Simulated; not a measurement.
Cost and result for the atomization energy of CH₇ClSi₃ (`C[Si]1(Cl)[SiH2][SiH2]1`) (12 atoms, 12 bonds).

Cartesian coordinates in Å:
```
C -1.559 0.746 1.108
Si 0.043 -0.130 0.738
Cl 0.901 -0.871 2.463
Si 1.493 0.634 -0.911
Si 0.336 -1.397 -1.189
H -2.273 0.059 1.567
H -1.387 1.584 1.786
H -1.990 1.130 0.180
H 1.086 1.800 -1.737
H 2.960 0.567 -0.699
H -0.751 -1.480 -2.199
H 1.140 -2.642 -1.108
```

Charge 0, multiplicity 1. Geometry: relaxed with PBE0-D4/def2-TZVP. Program: an electronic-structure code. All runs use 4 threads of an AMD EPYC 9R45 on a shared host. Times are those of one run each, without the atoms' runs, and a repeat can differ threefold. Electronic energies, without spin–orbit coupling; frozen cores. CCSD(T)/CBS adds CCSD(T) − MP2 in def2-TZVPP to the MP2 limit, and its time is that of the two runs behind it. T1 = 0.013. B3LYP takes the VWN-RPA correlation (the form of Gaussian; ORCA's B3LYP/G).

CCSD(T)/CBS is a level of theory with its own doubt, some kJ/mol a heavy atom from the limit and from the frozen cores, so smaller differences don't rank the functionals.

```tsv
level	functions	wall time
PBE-D4/def2-TZVPP (with forces)	297	1.5 s
PBE0-D4/def2-TZVPP	297	2.2 s
r2SCAN-D4/def2-TZVPP (with forces)	297	2.5 s
B3LYP-D4/def2-TZVPP (with forces)	297	3.3 s
B2PLYP/def2-TZVPP	297	3.5 s
ωB97X-V/def2-TZVPP	297	5 s
ωB97M-V/def2-TZVPP (with forces)	297	7 s
MP2/def2-QZVPP	547	12 s
CCSD(T)/def2-TZVPP	297	78 s
CCSD(T)/CBS(def2)	–	90 s
```

Problem. What atomization energy does each give, and how far from CCSD(T)/CBS? (Estimate.)

Solution. Computed: 
| level | atomization (kJ/mol) | difference from CCSD(T)/CBS | per bond |
| --- | --- | --- | --- |
| PBE-D4/def2-TZVPP (with forces) | 3868.0 | 22.0 | 1.8 |
| PBE0-D4/def2-TZVPP | 3847.2 | 1.2 | 0.1 |
| r2SCAN-D4/def2-TZVPP (with forces) | 3870.8 | 24.8 | 2.1 |
| B3LYP-D4/def2-TZVPP (with forces) | 3826.3 | -19.7 | -1.6 |
| B2PLYP/def2-TZVPP | 3771.5 | -74.5 | -6.2 |
| ωB97X-V/def2-TZVPP | 3879.9 | 33.9 | 2.8 |
| ωB97M-V/def2-TZVPP (with forces) | 3846.9 | 0.9 | 0.1 |
| MP2/def2-QZVPP | 3813.5 | -32.5 | -2.7 |
| CCSD(T)/def2-TZVPP | 3737.0 | -109.0 | -9.1 |
| CCSD(T)/CBS(def2) | 3846.0 | 0.0 | 0.0 |

The D4 term adds +57.2 kJ/mol with B3LYP and +30.5 kJ/mol with PBE0; it sums over pairs of atoms, weighted by their polarisabilities, and B3LYP, whose exchange is more repulsive, gets the larger term. From PBE to PBE0 (25 % exact exchange), in def2-TZVPP and without D4, the atomization energy moves by −16.1 kJ/mol: exact exchange takes away binding that semilocal exchange gives to molecules. In def2-TZVPP, CCSD(T) changes the Hartree–Fock value by +864.7 kJ/mol (the triples alone add +53.1 kJ/mol) and MP2 changes it by +876.9 kJ/mol; breaking electron pairs costs correlation energy, which Hartree–Fock lacks.
